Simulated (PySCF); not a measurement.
# `C[C@@H]1[C@@H](CN)C12CCC2`, C$_{8}$H$_{15}$N

Cartesian coordinates in Å; atom numbers follow the order of the lines, from 1:
```xyz
24

C    -0.518    2.323    0.461
C    -0.330    1.048   -0.320
C    -0.906   -0.249    0.191
C    -1.563   -1.219   -0.762
N    -2.972   -0.880   -0.904
C     0.577   -0.035    0.181
C     1.493    0.020    1.395
C     2.559   -0.746    0.591
C     1.617   -0.800   -0.625
H    -1.480    2.777    0.224
H     0.266    3.040    0.220
H    -0.487    2.122    1.529
H    -0.346    1.188   -1.397
H    -1.398   -0.210    1.155
H    -1.511   -2.234   -0.350
H    -1.015   -1.213   -1.720
H    -3.423   -1.505   -1.563
H    -3.063    0.066   -1.259
H     1.115   -0.511    2.267
H     1.789    1.024    1.695
H     2.814   -1.721    1.001
H     3.475   -0.186    0.420
H     1.981   -0.273   -1.506
H     1.314   -1.805   -0.916
```

Computed with PySCF, GIAO PBE/pcSseg-1 magnetisability, rotational g tensor and spin-rotation constants, non-relativistic, gas phase. Geometry: GFN2-xTB.

Give the nuclear spin-rotation constants along the inertial axes (H = +C I·J) beside the isotropic shieldings.

Rotational constants 2.3887, 1.1566, 0.8883 GHz. A star marks the isotopologue with that one atom substituted, in its own axes.
```
atom  isotope  Caa (kHz)  Cbb (kHz)  Ccc (kHz)  mean (kHz)  σ (ppm)
  N5      14N      0.090      0.043      0.052       0.062    225.5
 H10       1H     -0.001     -0.093     -0.096      -0.063     30.1
 H11       1H     -0.116     -0.093     -0.054      -0.088     30.2
 H12       1H     -0.257     -0.130      0.006      -0.127     31.4
 H13       1H     -0.245     -0.137      0.005      -0.126     31.5
 H14       1H     -0.261     -0.121      0.004      -0.126     31.3
 H15       1H     -0.246     -0.005     -0.039      -0.097     28.1
 H16       1H     -0.251     -0.098      0.021      -0.110     29.0
 H17       1H     -0.135     -0.067     -0.095      -0.099     30.9
 H18       1H     -0.279     -0.030     -0.077      -0.129     31.4
 H19       1H     -0.260     -0.124      0.033      -0.117     29.6
 H20       1H     -0.203      0.029     -0.101      -0.092     29.3
 H21       1H     -0.234     -0.016     -0.058      -0.103     29.5
 H22       1H     -0.023     -0.112     -0.063      -0.066     29.5
 H23       1H     -0.258     -0.128      0.034      -0.117     29.7
 H24       1H     -0.199      0.024     -0.101      -0.092     29.4
  C1     13C*      0.378      0.155      0.132       0.222    165.0
  C2     13C*      0.399      0.224      0.130       0.251    151.5
  C3     13C*      0.491      0.195      0.151       0.279    143.4
  C4     13C*      0.457      0.243      0.177       0.292    130.0
  C6     13C*      0.530      0.157      0.116       0.268    155.5
  C7     13C*      0.328      0.212      0.148       0.230    155.3
  C8     13C*      0.393      0.166      0.119       0.226    165.0
  C9     13C*      0.360      0.199      0.151       0.237    154.1
```
For the geometry as given, no vibrational averaging.

Timing: the PySCF run behind this (24 atoms in its input) needed 75 s of wall time on one thread of Intel Xeon Platinum 8488C, with a peak memory of 0.92 GiB. The host was shared with other jobs, which can slow a run.
